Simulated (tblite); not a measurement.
Compound: C7H12BCl.
SMILES with atom numbers: `[CH3:1][CH2:2][CH2:3][BH:4][C@@H:5]1[CH2:6]/[C:7]1=[CH:8]/[Cl:9]` (hydrogens: H10, H11, H12 on C1; H13, H14 on C2; H15, H16 on C3; H17 on B4; H18 on C5; H19, H20 on C6; H21 on C8)

Computed with GFN2-xTB (tblite), gas phase: L-BFGS steps from a force-field or distance-geometry start until the largest atomic force falls under 0.01 eV/Å.

Geometry at step 30:
```
atom  x, y, z in Å
C1     -2.9492   -0.8914    0.3268
C2     -2.3723    0.3106    1.0721
C3     -1.1914    0.9424    0.3208
B4      0.0753    0.0105    0.1915
C5      1.2403    0.3038   -0.7916
C6      2.1075   -0.8489   -1.3213
C7      2.6226    0.0544   -0.3106
C8      3.5982    0.3777    0.4948
Cl9     3.5015    1.6604    1.6687
H10    -3.6559   -0.5722   -0.4361
H11    -3.4696   -1.5667    1.0032
H12    -2.1533   -1.4453   -0.1645
H13    -2.0344    0.0094    2.0652
H14    -3.1601    1.0511    1.2169
H15    -1.5345    1.3376   -0.6403
H16    -0.8528    1.8264    0.8769
H17     0.1800   -0.9201    0.8982
H18     1.1538    1.1496   -1.4702
H19     1.8488   -1.8473   -1.0074
H20     2.4866   -0.7968   -2.3294
H21     4.5501   -0.1282    0.4905
```

**Question.** Give the atomic forces at this geometry.

**Answer.** 
```json
{"atom": "C1", "Fx (eV/Å)": "-0.013", "Fy (eV/Å)": "-0.003", "Fz (eV/Å)": "-0.038"}
{"atom": "C2", "Fx (eV/Å)": "0.036", "Fy (eV/Å)": "0.095", "Fz (eV/Å)": "0.006"}
{"atom": "C3", "Fx (eV/Å)": "0.091", "Fy (eV/Å)": "0.002", "Fz (eV/Å)": "-0.035"}
{"atom": "B4", "Fx (eV/Å)": "-0.003", "Fy (eV/Å)": "-0.066", "Fz (eV/Å)": "0.024"}
{"atom": "C5", "Fx (eV/Å)": "-0.039", "Fy (eV/Å)": "0.030", "Fz (eV/Å)": "0.072"}
{"atom": "C6", "Fx (eV/Å)": "-0.033", "Fy (eV/Å)": "0.020", "Fz (eV/Å)": "-0.007"}
{"atom": "C7", "Fx (eV/Å)": "-0.050", "Fy (eV/Å)": "0.169", "Fz (eV/Å)": "0.048"}
{"atom": "C8", "Fx (eV/Å)": "-0.001", "Fy (eV/Å)": "-0.003", "Fz (eV/Å)": "0.011"}
{"atom": "Cl9", "Fx (eV/Å)": "-0.039", "Fy (eV/Å)": "-0.063", "Fz (eV/Å)": "-0.169"}
{"atom": "H10", "Fx (eV/Å)": "0.034", "Fy (eV/Å)": "0.025", "Fz (eV/Å)": "-0.038"}
{"atom": "H11", "Fx (eV/Å)": "-0.013", "Fy (eV/Å)": "0.065", "Fz (eV/Å)": "0.011"}
{"atom": "H12", "Fx (eV/Å)": "0.029", "Fy (eV/Å)": "-0.048", "Fz (eV/Å)": "0.040"}
{"atom": "H13", "Fx (eV/Å)": "0.045", "Fy (eV/Å)": "-0.081", "Fz (eV/Å)": "-0.034"}
{"atom": "H14", "Fx (eV/Å)": "-0.057", "Fy (eV/Å)": "0.058", "Fz (eV/Å)": "0.016"}
{"atom": "H15", "Fx (eV/Å)": "-0.015", "Fy (eV/Å)": "-0.085", "Fz (eV/Å)": "0.012"}
{"atom": "H16", "Fx (eV/Å)": "-0.057", "Fy (eV/Å)": "-0.016", "Fz (eV/Å)": "0.026"}
{"atom": "H17", "Fx (eV/Å)": "0.032", "Fy (eV/Å)": "-0.016", "Fz (eV/Å)": "-0.005"}
{"atom": "H18", "Fx (eV/Å)": "0.024", "Fy (eV/Å)": "-0.035", "Fz (eV/Å)": "0.040"}
{"atom": "H19", "Fx (eV/Å)": "-0.028", "Fy (eV/Å)": "-0.106", "Fz (eV/Å)": "0.008"}
{"atom": "H20", "Fx (eV/Å)": "0.013", "Fy (eV/Å)": "0.068", "Fz (eV/Å)": "-0.075"}
{"atom": "H21", "Fx (eV/Å)": "0.042", "Fy (eV/Å)": "-0.009", "Fz (eV/Å)": "0.087"}
```

The largest, 0.18 eV/Å, acts on Cl9 (C7 within 3 % of it); the rms over all components is 0.054 eV/Å. The forces sum to zero within rounding, as they must for an isolated molecule in no field.

**Question.** Give the force on Cl9 in Eh/bohr and in nN.

**Answer.** 0.185 eV/Å ÷ 51.422 = 0.00359 Eh/bohr, and 0.185 eV/Å × 1.602 = 0.30 nN.

**Question.** How far is this geometry from the end of the optimisation?

**Answer.** 0.063 eV above it, and 0.193 Å rms away after alignment. The bonds farthest from their final lengths, with half the difference of the two atoms' forces along the bond (positive lengthens):

```
  bond  now (Å)  final (Å)  force along bond (eV/Å)
C8–Cl9    1.741      1.737                    -0.08
 C1–C2    1.527      1.524                    +0.06
 C2–C3    1.536      1.532                    +0.01
 C3–B4    1.578      1.575                    -0.02
 C5–C7    1.485      1.482                    -0.02
C6–H20    1.078      1.081                    +0.04
```

The angle farthest from its final value is C3–B4–C5, 122.9° against 119.5°.

What follows is the cost of the whole relaxation. Time: 3.4 s wall, 2.8 s CPU. Hardware: Intel Xeon at 2.50 GHz, one thread, on a shared host.
